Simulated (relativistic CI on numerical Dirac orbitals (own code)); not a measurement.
Calculated at this level of theory: Dirac-Coulomb-Breit CI, orbitals from a KLI potential per configuration, a model potential for QED, valence Slater integrals scaled by 0.85, P86 correlation energy added to each configuration (own radial code, finite nucleus).

CI space (outside the closed core [Xe] 4f14 5d10 5f14 6s2): 6p6 6d4, 6p6 6d2 7s2, 6p6 6d3 7p, 6p6 6d2 7s 7p, 6p6 6d3 6f, 6p6 6d3 8s, 6p6 6d3 7d, 6p6 6d2 6f2, 6p6 6d2 7s 8s, 6p6 6d3 8p, 6p6 6d2 7p2, 6p6 6d2 6f 7s, 6p6 6d3 9s, 6p6 6d3 8d, 6p6 6d3 7f, 6p6 6d3 9p, 6p6 6d2 5g2, 6p6 6d3 5g, 6p6 6d3 9d, 6p5 6d5, 6p6 6d2 5g 7s, 6p6 6d2 7p 8s, 6p6 6d2 6f 7p, 6p6 6d2 5g 6f. Levels of other configurations are missing.

Correlation outside the listed configurations is missing or only estimated: errors of thousands of cm⁻¹ between configurations and terms are usual at this charge. Rates and lifetimes follow the computed energies and can be off by large factors. The fine structure of a lone outer electron comes out too small, for d and f at times inverted, and misplaced configurations move strength between like terms.

Outline of the computed level scheme of Bh IV. Lowest level of each configuration: 6p6 6d4 3P_0 at 0.0000 eV; 6p6 6d2 7s2 3F_2 at 3.7731 eV; 6p6 6d3 7p 5G°_2 at 7.8836 eV; 6p6 6d2 7s 7p 5G°_2 at 9.4041 eV.

Some strong electric-dipole decays among the lowest 45 levels: 6p6 6d3 7p 3D°_1 → 6p6 6d4 3P_0 (4.7e+08 s⁻¹); 6p6 6d3 7p 3D°_1 → 6p6 6d4 5D_1 (2.1e+07 s⁻¹); 6p6 6d3 7p 5G°_3 → 6p6 6d4 5D_3 (1.7e+07 s⁻¹); 6p6 6d3 7p 5G°_3 → 6p6 6d4 3F_4 (1.7e+07 s⁻¹); 6p6 6d3 7p 5G°_3 → 6p6 6d4 5D_2 (1.1e+07 s⁻¹).

Rates of lines that live on the mixing of spin multiplicities can be off by large factors.

LS names give the leading component of a level, which can be under half, so a name can repeat, a term be missing and a line seem to break the LS rules.

Time and hardware: the calculation behind this took 9.6 s (wall time) on one thread (processor not recorded).
